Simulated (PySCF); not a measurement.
Numbering as in the mapped SMILES `[F:1][B:2]([F:3])[C@H:4]1[CH2:5][CH2:6][C@@H:7]([Br:8])[CH2:9][CH2:10]1`. Hydrogens are named by the atom that carries them. Ha(C5), Ha(C6), Ha(C9), Ha(C10) are cis to B2 on the ring; Hb(C5), Hb(C6), Hb(C9), Hb(C10) are trans to B2 on the ring.

PySCF 2.14.0 with density-fitted response routines calculation with σ from GIAO-PBE0/pcSseg-1 and PBE0-D3(BJ)/def2-SVP structure; rapidly exchanging positions averaged, one computed conformer, in vacuum, non-relativistic Hamiltonian.

Q: List the cross peaks expected in HSQC, COSY and HMBC spectra.

A: 

HSQC (one-bond C–H):
| δH | δC |
| --- | --- |
| 4.36 (H(C7)) | 61.8 (C7) |
| 2.04 (Ha(C5)/Ha(C10)) | 21.6 (C5/C10) |
| 1.94 (Ha(C6)/Ha(C9)) | 37.2 (C6/C9) |
| 1.58 (Hb(C6)/Hb(C9)) | 37.2 (C6/C9) |
| 1.27 (Hb(C5)/Hb(C10)) | 21.6 (C5/C10) |
| 0.75 (H(C4)) | 23.9 (C4) |

COSY cross peaks (H two or three bonds apart, from the bond graph; peaks can be absent where the dihedral angle is near 90°):
| δH | δH |
| --- | --- |
| 4.36 (H(C7)) | 1.94 (Ha(C6)/Ha(C9)) |
| 4.36 (H(C7)) | 1.58 (Hb(C6)/Hb(C9)) |
| 2.04 (Ha(C5)/Ha(C10)) | 1.94 (Ha(C6)/Ha(C9)) |
| 2.04 (Ha(C5)/Ha(C10)) | 1.58 (Hb(C6)/Hb(C9)) |
| 2.04 (Ha(C5)/Ha(C10)) | 1.27 (Hb(C5)/Hb(C10)) |
| 2.04 (Ha(C5)/Ha(C10)) | 0.75 (H(C4)) |
| 1.94 (Ha(C6)/Ha(C9)) | 1.58 (Hb(C6)/Hb(C9)) |
| 1.94 (Ha(C6)/Ha(C9)) | 1.27 (Hb(C5)/Hb(C10)) |
| 1.58 (Hb(C6)/Hb(C9)) | 1.27 (Hb(C5)/Hb(C10)) |
| 1.27 (Hb(C5)/Hb(C10)) | 0.75 (H(C4)) |

HMBC (two and three bonds, from the bond graph):
| δH | δC |
| --- | --- |
| 4.36 (H(C7)) | 37.2 (C6/C9), 21.6 (C5/C10) |
| 2.04 (Ha(C5)/Ha(C10)) | 61.8 (C7), 37.2 (C6/C9), 23.9 (C4), 21.6 (C5/C10) |
| 1.94 (Ha(C6)/Ha(C9)) | 61.8 (C7), 37.2 (C6/C9), 23.9 (C4), 21.6 (C5/C10) |
| 1.58 (Hb(C6)/Hb(C9)) | 61.8 (C7), 37.2 (C6/C9), 23.9 (C4), 21.6 (C5/C10) |
| 1.27 (Hb(C5)/Hb(C10)) | 61.8 (C7), 37.2 (C6/C9), 23.9 (C4), 21.6 (C5/C10) |
| 0.75 (H(C4)) | 37.2 (C6/C9), 21.6 (C5/C10) |

Chemical shifts δ = σref − σ; $^{1}$H (σref 31.27) and $^{13}$C (σref 184.41) vs TMS, all at this level.

Short H···H contacts in this conformer between protons four or more bonds apart (candidates for NOE cross peaks, intensity ∝ r⁻⁶): H(C4)···Hb(C6) 2.60 Å.

The calculation has no spin–orbit term, so carbons bonded to Br come out too deshielded (the heavy-atom effect is absent). A carbon bonded to boron is broadened by the quadrupolar boron nucleus and is often missing from a measured spectrum. Shifts are as computed. Against solution values, carbons near 30 ppm lie about +2 ppm off and those near 130 ppm about +5 ppm; carbons on Br a further +13 ppm. Of 1313 compounds with measured shifts, 239 miss one by over three times the rms of a fit or turn the order of signals round; such compounds aren't used in these exercises.

Cost: the PBE0/pcSseg-1 NMR shielding run behind this (20 atoms in its input) took 73 s of wall time on one thread of Arm Neoverse V2, with a peak memory of 1.3 GiB. The host was shared, so the time is rough.
